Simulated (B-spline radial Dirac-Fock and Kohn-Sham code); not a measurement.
## Subshell cross sections of Bh³⁺, photon energy 505 eV

System: Bh³⁺, configuration [Rn] 5f14 6d4 (predicted ground configuration).

Input of the calculation (task.json; shells as n, l, electrons):

```json
{"items": [{
  "Z": 107,
  "q": 3,
  "cfg": [[1, 0, 2], [2, 0, 2], [2, 1, 6], [3, 0, 2], [3, 1, 6], [3, 2, 10], [4, 0, 2], [4, 1, 6], [4, 2, 10], [4, 3, 14], [5, 0, 2], [5, 1, 6], [5, 2, 10], [5, 3, 14], [6, 0, 2], [6, 1, 6], [6, 2, 4]],
  "A": 270,
  "rrms": 5.9733,
  "do": ["binding", "quiet", "photo"],
  "hv": [78.4, 167.0, 184.0, 198.0, 230.0, 234.0, 309.0, 336.0, 349.0, 505.0, 963.0, 6730.0, 9340.0, 15500.0, 19200.0, 23300.0, 25400.0, 41300.0, 41900.0, 61100.0, 67200.0, 71100.0, 140000.0, 158000.0]
}]}
```

Launch: `python xray_run.py task.json out`

Model: independent-particle photoionisation in a Dirac-Hartree-Slater potential with a Latter tail, all multipoles, thresholds from Dirac-Fock ΔSCF. Program: an atomic code on a B-spline grid. The asymmetry parameter β is from the dipole term alone. Kinetic energies are from the vacuum level. Open shells are spread statistically over j, without multiplet splitting.

The last column is dσ/dΩ = σ/(4π) · [1 − (β/2) P₂(cos θ)] at θ = 0° from the beam of unpolarised light.

```
  subshell  electrons  binding (eV)  kinetic (eV)  σ (kb)      β  dσ/dΩ (kb/sr)
O3 (5p3/2)          4         416.2         88.79     182  -0.71           19.6
O4 (5d3/2)          4         268.7         236.3    89.7  -0.95           10.5
O5 (5d5/2)          6         246.3         258.7     174  -0.52           17.4
O6 (5f5/2)          6         74.33         430.7     231  -0.01           18.4
O7 (5f7/2)          8         70.33         434.7       ?      ?              ?
   P1 (6s)          2         138.3         366.7    14.7  -0.03           1.19
P2 (6p1/2)          2         103.0         402.0    12.9   0.28          0.882
P3 (6p3/2)          4         73.80         431.2    38.3   0.05           2.98
P4 (6d3/2)        1.6         36.04         469.0    5.58  -0.55          0.566
P5 (6d5/2)        2.4         34.27         470.7    9.87   0.14          0.730
```

Question: What are σ and β for O7 (5f7/2)?

Answer: σ = 325 kb, the largest of all subshells and 30 % of the total, and β = 0.11, which gives dσ/dΩ = 24.5 kb/sr.

Run: 9.8 s of CPU time on 1 thread of Intel(R) Xeon(R) Platinum 8488C (shared host), peak memory 0.51 GiB.
